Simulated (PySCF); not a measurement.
H4F2InN, singlet, at a GFN2-xTB geometry (such geometries of metal compounds can be far from the true shape) (all electrons, no relativity), with bond 4-1 at 2.4 times its length; CASSCF(6,4)/STO-3G in PySCF.

The PySCF input:
```python
from pyscf import gto, scf, mcscf
import numpy

mol = gto.Mole()
mol.atom = '''
    In   -0.257308   -0.141398    0.296099
    H    -1.277276   -1.083577    1.190641
    F     1.573399    0.161740    0.943257
    F    -2.036070    3.493981   -2.125937
    N     0.809390   -0.597174   -1.693598
    H     0.482489    0.204374   -2.232035
    H     0.795557   -1.426992   -2.279126
    H     1.767117   -0.400815   -1.404703
'''
mol.basis = 'sto-3g'
mol.charge = 0
mol.spin = 0
mol.verbose = 4
mol.build()

mf = scf.RHF(mol)
mf.kernel()
mc = mcscf.CASSCF(mf, 4, 6)
mc.fix_spin_(ss=0.0)
mc.kernel()
occ = numpy.linalg.eigvalsh(mc.fcisolver.make_rdm1(mc.ci, mc.ncas, mc.nelecas))[::-1]
ss = mc.fcisolver.spin_square(mc.ci, mc.ncas, mc.nelecas)[0]
print('natural occupations', occ.round(4), ' <S^2>', round(ss, 4))
```

Write the output that PySCF gives for this input, abridged.


```
PySCF version 2.14.0

[INPUT] verbose = 4
[INPUT] num. atoms = 8
[INPUT] num. electrons = 78
[INPUT] charge = 0
[INPUT] spin (= nelec alpha-beta = 2S) = 0
[INPUT] symmetry False subgroup None
[INPUT] Mole.unit = angstrom
[INPUT] Symbol           X                Y                Z      unit          X                Y                Z       unit  Magmom
[...]
nuclear repulsion = 339.673527515738
number of shells = 24
number of NR pGTOs = 138
number of NR cGTOs = 46
basis = sto-3g
ecp = {}

******** <class 'pyscf.scf.hf.RHF'> ********
method = RHF
initial guess = minao
damping factor = 0
level_shift factor = 0
DIIS = <class 'pyscf.scf.diis.CDIIS'>
diis_start_cycle = 1
diis_space = 8
diis_damp = 0
SCF conv_tol = 1e-09
SCF conv_tol_grad = None
SCF max_cycles = 50
direct_scf = True
direct_scf_tol = 1e-13
Set gradient conv threshold to 3.16228e-05
Initial guess from minao.
init E= -5918.75734927339
[...]
cycle= 1 E= -5934.45559792499  delta_E= -15.7  |g|= 0.461  |ddm|= 2.97
[...]
cycle= 2 E= -5929.61385039511  delta_E= 4.84  |g|= 0.536  |ddm|= 5.39
[...]
cycle= 3 E= -5934.57474534053  delta_E= -4.96  |g|= 0.159  |ddm|= 5.36
[...]
cycle= 4 E= -5934.58179816843  delta_E= -0.00705  |g|= 0.0895  |ddm|= 0.161
[...]
cycle= 5 E= -5934.58471441617  delta_E= -0.00292  |g|= 0.0519  |ddm|= 0.0998

WARN: HOMO 0.145828645276586 == LUMO 0.145901468890755

cycle= 6 E= -5934.11344352606  delta_E= 0.471  |g|= 0.176  |ddm|= 3.37
[...]
cycle= 7 E= -5934.11594105456  delta_E= -0.0025  |g|= 0.165  |ddm|= 0.039
[...]
cycle= 8 E= -5934.11997504976  delta_E= -0.00403  |g|= 0.17  |ddm|= 0.126

WARN: HOMO 0.0754109803040719 == LUMO 0.0763690009619941

cycle= 9 E= -5934.59499827232  delta_E= -0.475  |g|= 0.085  |ddm|= 3.33
[...]
cycle= 10 E= -5934.67942575176  delta_E= -0.0844  |g|= 0.0181  |ddm|=  1.4
[...]
cycle= 11 E= -5934.62935861471  delta_E= 0.0501  |g|= 0.243  |ddm|= 0.773
[...]
cycle= 12 E= -5934.34555254899  delta_E= 0.284  |g|= 0.471  |ddm|= 1.21
[...]
cycle= 13 E= -5934.41600246023  delta_E= -0.0704  |g|= 0.468  |ddm|= 0.257
[...]
cycle= 14 E= -5934.41279016571  delta_E= 0.00321  |g|= 0.469  |ddm|= 0.0539
[...]
cycle= 15 E= -5934.60601717242  delta_E= -0.193  |g|= 0.294  |ddm|= 0.824
[...]
cycle= 16 E= -5934.62550651685  delta_E= -0.0195  |g|= 0.253  |ddm|= 0.124
[...]
cycle= 17 E= -5934.65807507375  delta_E= -0.0326  |g|= 0.16  |ddm|= 0.316
[...]
cycle= 18 E= -5934.68027095582  delta_E= -0.0222  |g|= 0.0054  |ddm|= 0.517
[...]
cycle= 19 E= -5934.68030897707  delta_E= -3.8e-05  |g|= 0.00311  |ddm|= 0.0185
[...]
cycle= 20 E= -5934.68036495242  delta_E= -5.6e-05  |g|= 0.00253  |ddm|= 0.0438
[...]
cycle= 21 E= -5934.68041444536  delta_E= -4.95e-05  |g|= 0.00209  |ddm|= 0.0376
[...]
cycle= 22 E= -5934.68046666287  delta_E= -5.22e-05  |g|= 0.00204  |ddm|= 0.0411
[...]
cycle= 23 E= -5934.68060958576  delta_E= -0.000143  |g|= 0.00596  |ddm|= 0.142
[...]
cycle= 24 E= -5934.68057198453  delta_E= 3.76e-05  |g|= 0.0192  |ddm|= 0.254
[...]
cycle= 25 E= -5934.68064244569  delta_E= -7.05e-05  |g|= 0.00467  |ddm|= 0.247
[...]
cycle= 26 E= -5934.37140101211  delta_E= 0.309  |g|= 0.465  |ddm|= 2.13
[...]
cycle= 27 E= -5934.43683081912  delta_E= -0.0654  |g|= 0.456  |ddm|= 0.261
[...]
cycle= 28 E= -5934.34293598692  delta_E= 0.0939  |g|= 0.46  |ddm|= 0.404
[...]
cycle= 29 E= -5934.34135589601  delta_E= 0.00158  |g|= 0.459  |ddm|= 0.00809
[...]
cycle= 30 E= -5934.50243794058  delta_E= -0.161  |g|= 0.42  |ddm|= 0.634
[...]
cycle= 31 E= -5934.66248113203  delta_E= -0.16  |g|= 0.146  |ddm|= 0.961
[...]
cycle= 32 E= -5934.67976625324  delta_E= -0.0173  |g|= 0.0299  |ddm|= 0.912
[...]
cycle= 33 E= -5934.67954200128  delta_E= 0.000224  |g|= 0.0447  |ddm|= 0.719
[...]
cycle= 34 E= -5934.64488748303  delta_E= 0.0347  |g|= 0.206  |ddm|= 0.766
[...]
cycle= 35 E= -5934.6498545421  delta_E= -0.00497  |g|= 0.191  |ddm|= 0.0449
[...]
cycle= 36 E= -5934.64795768918  delta_E= 0.0019  |g|= 0.197  |ddm|= 0.0167
[...]
cycle= 37 E= -5934.64387095089  delta_E= 0.00409  |g|= 0.209  |ddm|= 0.0402
[...]
cycle= 38 E= -5934.66261761511  delta_E= -0.0187  |g|= 0.147  |ddm|= 0.196
[...]
cycle= 39 E= -5934.67688651938  delta_E= -0.0143  |g|= 0.0713  |ddm|= 0.381
[...]
cycle= 40 E= -5934.68009563065  delta_E= -0.00321  |g|= 0.035  |ddm|= 0.46
[...]
cycle= 41 E= -5934.68118193619  delta_E= -0.00109  |g|= 0.0189  |ddm|= 0.138
[...]
cycle= 42 E= -5934.68159324545  delta_E= -0.000411  |g|= 0.012  |ddm|= 0.235
[...]
cycle= 43 E= -5934.68170267982  delta_E= -0.000109  |g|= 0.00645  |ddm|= 0.0654
[...]
cycle= 44 E= -5934.67768233796  delta_E= 0.00402  |g|= 0.0676  |ddm|= 0.471
[...]
cycle= 45 E= -5934.68007450974  delta_E= -0.00239  |g|= 0.0444  |ddm|= 0.0745
[...]
cycle= 46 E= -5934.67816658796  delta_E= 0.00191  |g|= 0.0639  |ddm|= 0.147
[...]
cycle= 47 E= -5934.68071499195  delta_E= -0.00255  |g|= 0.0364  |ddm|= 0.102
[...]
cycle= 48 E= -5934.67937289146  delta_E= 0.00134  |g|= 0.0532  |ddm|= 0.278
[...]
cycle= 49 E= -5934.68098766788  delta_E= -0.00161  |g|= 0.0334  |ddm|= 0.102
[...]
cycle= 50 E= -5934.68189174064  delta_E= -0.000904  |g|= 0.0136  |ddm|= 0.167
SCF not converged.
SCF energy = -5934.68189174064

******** <class 'pyscf.mcscf.mc1step.CASSCF'> ********
CAS (3e+3e, 4o), ncore = 36, nvir = 6
max_cycle_macro = 50
max_cycle_micro = 4
conv_tol = 1e-07
conv_tol_grad = None
orbital rotation max_stepsize = 0.02
orbital rotation threshold for CI restart = 0.01
augmented hessian ah_max_cycle = 30
augmented hessian ah_conv_tol = 1e-12
augmented hessian ah_linear dependence = 1e-14
augmented hessian ah_level shift = 1e-08
augmented hessian ah_start_tol = 2.5
augmented hessian ah_start_cycle = 3
augmented hessian ah_grad_trust_region = 3
kf_trust_region = 3
kf_interval = 4
ci_response_space = 4
ci_grad_trust_region = 3
with_dep4 0
natorb = False
canonicalization = True
sorting_mo_energy = False
ao2mo_level = 2
internal_rotation = False
******** <class 'pyscf.fci.addons.SpinPenaltyFCISolver'> ********
max. cycles = 50
conv_tol = 1e-08
davidson only = True
linear dependence = 1e-12
level shift = 0.001
max iter space = 12
nroots = 1
pspace_size = 400
spin = None
CASCI E = -5934.91052776187  S^2 = 0.0000000
Set conv_tol_grad to 0.000316228
macro iter   1 ( 16 JK    4 micro), CASSCF E = -5934.91341595568  dE = -2.88819381e-03  S^2 = 0.0000000
               |grad[o]|=0.0517  |grad[c]|=0.00478  |ddm|=0.000271  |maxRot[o]|=0.039
macro iter   2 ( 11 JK    3 micro), CASSCF E = -5934.91341800380  dE = -2.04811931e-06  S^2 = 0.0000000
               |grad[o]|=0.00147  |grad[c]|=0.00352  |ddm|=0.000158  |maxRot[o]|=0.0731
macro iter   3 (  6 JK    2 micro), CASSCF E = -5934.91341812966  dE = -1.25859515e-07  S^2 = 0.0000000
               |grad[o]|=0.000408  |grad[c]|=0.000683  |ddm|=0.000107  |maxRot[o]|=0.049
macro iter   4 (  4 JK    2 micro), CASSCF E = -5934.91341814254  dE = -1.28775355e-08  S^2 = 0.0000000
               |grad[o]|=0.000221  |grad[c]|=6.05e-05  |ddm|=6.58e-05  |maxRot[o]|= 0.01
1-step CASSCF converged in   4 macro ( 37 JK  11 micro) steps
CASSCF canonicalization
Density matrix diagonal elements [1.99999973 1.00000068 1.72008237 1.27991723]
CASSCF energy = -5934.91341814254
CASCI E = -5934.91341814254  E(CI) = -12.4053998599948  S^2 = 0.0000000
natural occupations [2.     2.     1.0002 0.9998]  <S^2> 0.0
```

The run did not converge; its last values are not results.
